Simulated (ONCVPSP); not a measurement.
**How hard is this H (Z = 1) ONCV potential?**

```
Element                 : H
Generator               : ONCVPSP 4.0.1
Type                    : optimised norm-conserving Vanderbilt (ONCV)
Functional              : LDA (Perdew-Wang 92)
Relativity              : scalar-relativistic
Frozen core             : none
Valence charge          : 1
Reference configuration : 1s1
Partial waves           : 1s: rc 1.25 bohr, ncon 4, nbas 7, qcut 4.9 1/bohr, 2 projectors, debl 3.8 Ha; p scattering state at 0.25 Ha: rc 1.35 bohr, ncon 4, nbas 8, qcut 5 1/bohr, 2 projectors, debl 2.6 Ha
Local potential         : polynomial inside 1.10 bohr (lpopt 5, dvloc0 2 Ha)
Core correction         : none
```

**Question.** For each optimised wave give the share of its norm inside rc, the residual kinetic energy above qcut (Ha) and the cutoffs (Ha) for errors of 10, 1, 0.1 and 0.01 mHa per electron.

**Answer.**

```csv
wave,norm inside rc,residual KE,10 mHa,1 mHa,0.1 mHa,0.01 mHa
1s,0.401,1.1e-03,6.4,12.3,60.0,77.8
s projector 2,0.123,6.5e-03,10.9,20.2,72.5,100.3
p projector 1,0.048,1.2e-05,1.4,3.5,7.7,13.1
p projector 2,0.136,5.4e-04,5.9,10.4,16.1,35.7
```

The occupied waves need 12 Ha and 60 Ha for 1 and 0.1 mHa.

Time and hardware: the ONCVPSP run behind this took 1.5 s on one thread (processor not recorded). Command: `oncvpsp.x < H.dat > H.out`.
